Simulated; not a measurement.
Values are calculated unless marked as measured or tabulated.
Ionisation of Md92+, [He] 2s2 2p5, to Md93+, [He] 2s2 2p4, under several functionals. Non-relativistic Kohn-Sham, spin-polarised, spherical densities, point nucleus; open shells are filled with parallel spins first (spin-orbit coupling, left out, can overturn this in heavy ions); a radial shooting solver on a logarithmic mesh with Libxc functionals.

functional                                      E(Md92+) (hartree)  Exc (hartree)  IE (eV)  -e(HOMO) (eV)  <r> HOMO (bohr)  IE error (eV)
HCTH/407                                               -18416.5662      -154.1911    30761          30550          0.05150         -738.6
revPBE                                                 -18417.0672      -154.6719    30747          30532          0.05152         -753.1
PW91                                                   -18417.0291      -154.6329    30750          30534          0.05152         -750.3
Wu-Cohen GGA                                           -18414.7113      -152.3076    30748          30532          0.05152         -752.2
BLYP                                                   -18417.3749      -154.9811    30749          30534          0.05152         -750.7
LDA (Slater exchange, Perdew-Wang correlation)         -18405.6710      -143.2325    30739          30524          0.05152         -761.1
Tao-Mo meta-GGA                                        -18416.7140      -154.3147    30743          30530          0.05153         -756.7
exchange-only B88                                      -18416.9321      -154.5383    30748          30532          0.05152         -752.4
r2SCAN                                                 -18417.1693      -154.7808    30755          30548          0.05153         -744.5
exchange-only LDA                                      -18404.3096      -141.8696    30734          30519          0.05153         -765.9

NIST Atomic Spectra Database: 31500 eV (theoretical). Closest: HCTH/407. The Delta-SCF values span 27.28 eV, the total energies 13.07 hartree. The highest occupied level is 2p. Relativity is left out here, which matters for elements this heavy. Open shells are spherical and high-spin; term and fine-structure splittings are not resolved.

Timing: 20 timed runs behind this needed 0.06 to 0.09 s of wall time each (median 0.08 s), on one thread (processor not recorded).
